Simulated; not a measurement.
Gas-phase electronic energies from the program, PBE0-D4/def2-TZVP geometries. CCSD(T)/CBS adds triple-zeta CCSD(T) − MP2 to the extrapolated MP2 energy (def2 sets, frozen cores). This one scheme is used for every species. Functionals use def2-TZVPP. def2 core potentials past Kr. For Sn outer-core shells are correlated without core-valence functions, which leaves a few kJ/mol of doubt a bond. One conformer a species, not always the lowest.

Reaction (ligand exchange at the Sn–C bond): `[F][SnH2][C](F)(F)F` + NH₃ → `[NH2][SnH2][F]` + `FC(F)F`

`[F][SnH2][C](F)(F)F`:

Z-matrix (Å, degrees):
```
Sn
C 1 2.202
F 1 1.917 2 103.3
H 1 1.697 2 111.1 3 -113.5
H 1 1.697 2 111.1 3 113.5
F 2 1.347 1 110.2 3 179.6
F 2 1.339 1 112.4 3 -61.0
F 2 1.338 1 112.4 3 60.2
```

NH₃:

Z-matrix (Å, degrees):
```
N
H 1 1.013
H 1 1.013 2 107.1
H 1 1.013 2 107.1 3 -114.5
```

`[NH2][SnH2][F]`:

Cartesian coordinates in Å:
```
N -0.411 -0.783 0.941
Sn 0.348 0.596 -0.298
F -0.099 0.126 -2.120
H -1.420 -0.845 0.939
H -0.034 -1.714 0.821
H 2.043 0.537 -0.245
H -0.427 2.083 -0.037
```

`FC(F)F`:

```xyz
5

F     1.286   -0.042    0.257
C    -0.022   -0.056    0.006
F    -0.624    0.778    0.852
F    -0.219    0.386   -1.234
H    -0.421   -1.066    0.119
```

Question: Is it downhill or uphill in electronic energy at CCSD(T)/CBS, and by how much? (Estimate.)

Answer: Computed: Downhill: ΔE = -61.4 kJ/mol.

Question: What do these levels give: ωB97X-V, PBE, r2SCAN, PBE0, HF/def2-QZVPP, HF/CBS(def2)? (Estimate.)

Answer: The calculation gave: ωB97X-V -57.1, PBE -48.7, r2SCAN -54.1, PBE0 -57.0, HF/def2-QZVPP -79.3, HF/CBS(def2) -79.3 kJ/mol.

Largest T1 diagnostic among the species: 0.014.

The D4 term adds +3.0 kJ/mol with B3LYP and +1.7 kJ/mol with PBE0; it sums over pairs of atoms, weighted by their polarisabilities, and B3LYP, whose exchange is more repulsive, gets the larger term. In def2-TZVPP, CCSD(T) changes the Hartree–Fock value by +15.2 kJ/mol (the triples alone add +2.2 kJ/mol) and MP2 changes it by +9.7 kJ/mol. From PBE to PBE0 (25 % exact exchange), in def2-TZVPP and without D4, ΔE moves by −8.3 kJ/mol.

B3LYP here is the variant with VWN-RPA as its local correlation; programs differ in this.

Wall times of runs on species here (4 to 8 atoms): PBE0-D4/def2-TZVPP single point (4 runs), 0.46 to 3.8 s each on 2 to 4 threads; CCSD(T)/def2-TZVPP single point (4 runs), 1.6 to 5 s each on 2 to 4 threads, plus one NVIDIA H100 GPU for 2 of the runs; PBE0-D4/def2-TZVP relaxation (4 runs), 2.4 to 38 s each on 2 to 4 threads, plus one NVIDIA H100 GPU for one of the runs; PBE0-D4/def2-TZVP vibrational analysis (3 runs), 7.5 to 55 s each on 2 to 4 threads, plus one NVIDIA H100 GPU for one of the runs. They ran on AMD EPYC 7R13 or Arm Neoverse V2. The hosts and some GPUs were shared with other jobs. The program was a development build.
